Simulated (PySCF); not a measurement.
C₃H₁₁AlO, singlet, geometry from GFN2-xTB of the parent state (such geometries of metal compounds can be far from the true shape); PySCF with TPSS/STO-3G.

Here is a job for PySCF.
```python
from pyscf import gto, scf, dft

mol = gto.Mole()
mol.atom = '''
    Al    0.08487367   -0.07642863   -0.14497649
    C     1.25550632    1.37015825   -0.92204381
    H     2.02190194    0.89590059   -1.53555619
    H     1.75557187    1.93697616   -0.13261462
    H     0.68866802    2.05588374   -1.55443853
    C     1.11473257   -1.18249099    1.22806744
    H     1.66684218   -0.53019308    1.90326629
    H     1.81336925   -1.80534239    0.67480085
    H     0.43198358   -1.81635495    1.79200979
    C    -1.27133877   -1.18356833   -1.14145234
    H    -1.91337571   -0.56944639   -1.77605346
    H    -1.89327970   -1.75998259   -0.45161109
    H    -0.73721889   -1.88716018   -1.78078945
    O    -1.08438352    0.98312598    0.91184582
    H    -1.98727626    0.74140728    1.16206695
    H    -0.86887673    1.84228260    1.30141949
'''
mol.basis = 'sto-3g'
mol.verbose = 4
mol.build()

mf = dft.RKS(mol)
mf.xc = 'tpss'
mf.kernel()
```

Output, abridged:

```
PySCF version 2.14.0

[INPUT] verbose = 4
[INPUT] num. atoms = 16
[INPUT] num. electrons = 50
[INPUT] charge = 0
[INPUT] spin (= nelec alpha-beta = 2S) = 0
[INPUT] symmetry False subgroup None
[INPUT] Mole.unit = angstrom
[INPUT] Symbol           X                Y                Z      unit          X                Y                Z       unit  Magmom
[INPUT]  1 Al     0.084873670000  -0.076428630000  -0.144976490000 AA    0.160387991487  -0.144429178776  -0.273965860601 Bohr   0.0
[INPUT]  2 C      1.255506320000   1.370158250000  -0.922043810000 AA    2.372563092461   2.589223839813  -1.742410275751 Bohr   0.0
[INPUT]  3 H      2.021901940000   0.895900590000  -1.535556190000 AA    3.820840917327   1.693006749936  -2.901780647981 Bohr   0.0
[INPUT]  4 H      1.755571870000   1.936976160000  -0.132614620000 AA    3.317550026291   3.660354452212  -0.250605311913 Bohr   0.0
[INPUT]  5 H      0.688668020000   2.055883740000  -1.554438530000 AA    1.301393948546   3.885057212547  -2.937463099172 Bohr   0.0
[INPUT]  6 C      1.114732570000  -1.182490990000   1.228067440000 AA    2.106539259433  -2.234584115866   2.320711124096 Bohr   0.0
[INPUT]  7 H      1.666842180000  -0.530193080000   1.903266290000 AA    3.149875213073  -1.001919714340   3.596652030217 Bohr   0.0
[INPUT]  8 H      1.813369250000  -1.805342390000   0.674800850000 AA    3.426771245208  -3.411602678168   1.275188795124 Bohr   0.0
[INPUT]  9 H      0.431983580000  -1.816354950000   1.792009790000 AA    0.816330656509  -3.432413400498   3.386407715639 Bohr   0.0
[INPUT] 10 C     -1.271338770000  -1.183568330000  -1.141452340000 AA   -2.402482086841  -2.236619993409  -2.157032306844 Bohr   0.0
[INPUT] 11 H     -1.913375710000  -0.569446390000  -1.776053460000 AA   -3.615756065295  -1.076097719722  -3.356254621986 Bohr   0.0
[INPUT] 12 H     -1.893279700000  -1.759982590000  -0.451611090000 AA   -3.577780110199  -3.325885079103  -0.853421274916 Bohr   0.0
[INPUT] 13 H     -0.737218890000  -1.887160180000  -1.780789450000 AA   -1.393141795956  -3.566215893385  -3.365204346015 Bohr   0.0
[INPUT] 14 O     -1.084383520000   0.983125980000   0.911845820000 AA   -2.049187866792   1.857838848145   1.723138867629 Bohr   0.0
[INPUT] 15 H     -1.987276260000   0.741407280000   1.162066950000 AA   -3.755407865250   1.401056705959   2.195988273909 Bohr   0.0
[INPUT] 16 H     -0.868876730000   1.842282600000   1.301419490000 AA   -1.641939055708   3.481409558052   2.459326409271 Bohr   0.0

nuclear repulsion = 236.236108913212
number of shells = 28
number of NR pGTOs = 120
number of NR cGTOs = 40
basis = sto-3g
ecp = {}

******** <class 'pyscf.dft.rks.RKS'> ********
method = RKS
initial guess = minao
damping factor = 0
level_shift factor = 0
DIIS = <class 'pyscf.scf.diis.CDIIS'>
diis_start_cycle = 1
diis_space = 8
diis_damp = 0
SCF conv_tol = 1e-09
SCF conv_tol_grad = None
SCF max_cycles = 50
direct_scf = True
direct_scf_tol = 1e-13
XC library pyscf.dft.libxc version 7.1.2
    S. Lehtola, C. Steigemann, M. J. T. Oliveira, and M. A. L. Marques,  SoftwareX 7, 1–5 (2018)
XC functionals = tpss
    J. Tao, J. P. Perdew, V. N. Staroverov, and G. E. Scuseria,  Phys. Rev. Lett. 91, 146401 (2003)
    J. P. Perdew, J. Tao, V. N. Staroverov, and G. E. Scuseria,  J. Chem. Phys. 120, 6898 (2004)
    J. Tao, J. P. Perdew, V. N. Staroverov, and G. E. Scuseria,  Phys. Rev. Lett. 91, 146401 (2003)
    J. P. Perdew, J. Tao, V. N. Staroverov, and G. E. Scuseria,  J. Chem. Phys. 120, 6898 (2004)
radial grids:
    Treutler-Ahlrichs [JCP 102, 346 (1995); DOI:10.1063/1.469408] (M4) radial grids

becke partition: Becke, JCP 88, 2547 (1988); DOI:10.1063/1.454033
pruning grids: <function nwchem_prune>
grids dens level: 3
symmetrized grids: False
atomic radii adjust function: <function treutler_atomic_radii_adjust>
small_rho_cutoff = 0
Set gradient conv threshold to 3.16228e-05
Initial guess from minao.
tot grids = 183504
init E= -433.06320472436
  HOMO = -0.316046710727563  LUMO = 0.0639982420174893  gap/eV = 10.34155
cycle= 1 E= -433.171478771732  delta_E= -0.108  |g|= 0.69  |ddm|= 4.39
  HOMO = -0.0129507939164928  LUMO = 0.213557620068347  gap/eV = 6.16361
cycle= 2 E= -433.168289733559  delta_E= 0.00319  |g|= 0.704  |ddm|= 1.79
  HOMO = -0.0917801678302794  LUMO = 0.167856819200142  gap/eV = 7.06508
cycle= 3 E= -433.32075088279  delta_E= -0.152  |g|= 0.0286  |ddm|= 0.925
  HOMO = -0.0952994795145223  LUMO = 0.165138012577584  gap/eV = 7.08687
cycle= 4 E= -433.32101677298  delta_E= -0.000266  |g|= 0.0126  |ddm|= 0.0633
  HOMO = -0.0959527887950147  LUMO = 0.167088933724385  gap/eV = 7.15773
cycle= 5 E= -433.321065276501  delta_E= -4.85e-05  |g|= 0.00187  |ddm|= 0.0184
  HOMO = -0.0955963467399606  LUMO = 0.166956519083417  gap/eV = 7.14443
cycle= 6 E= -433.321066505739  delta_E= -1.23e-06  |g|= 0.000165  |ddm|= 0.00294
  HOMO = -0.0956268919561277  LUMO = 0.166920503600544  gap/eV = 7.14428
cycle= 7 E= -433.321066512566  delta_E= -6.83e-09  |g|= 6.95e-05  |ddm|= 0.000305
  HOMO = -0.0956199707183029  LUMO = 0.166919498289984  gap/eV = 7.14406
cycle= 8 E= -433.321066514136  delta_E= -1.57e-09  |g|= 9.32e-06  |ddm|= 0.000113
  HOMO = -0.0956203297675692  LUMO = 0.166919000996737  gap/eV = 7.14406
cycle= 9 E= -433.321066514167  delta_E= -3.1e-11  |g|= 6.17e-07  |ddm|= 1.56e-05
  HOMO = -0.0956204087062563  LUMO = 0.166918732268154  gap/eV = 7.14405
Extra cycle  E= -433.321066514167  delta_E= -4.55e-13  |g|= 4.08e-07  |ddm|= 1.93e-06
converged SCF energy = -433.321066514167
```
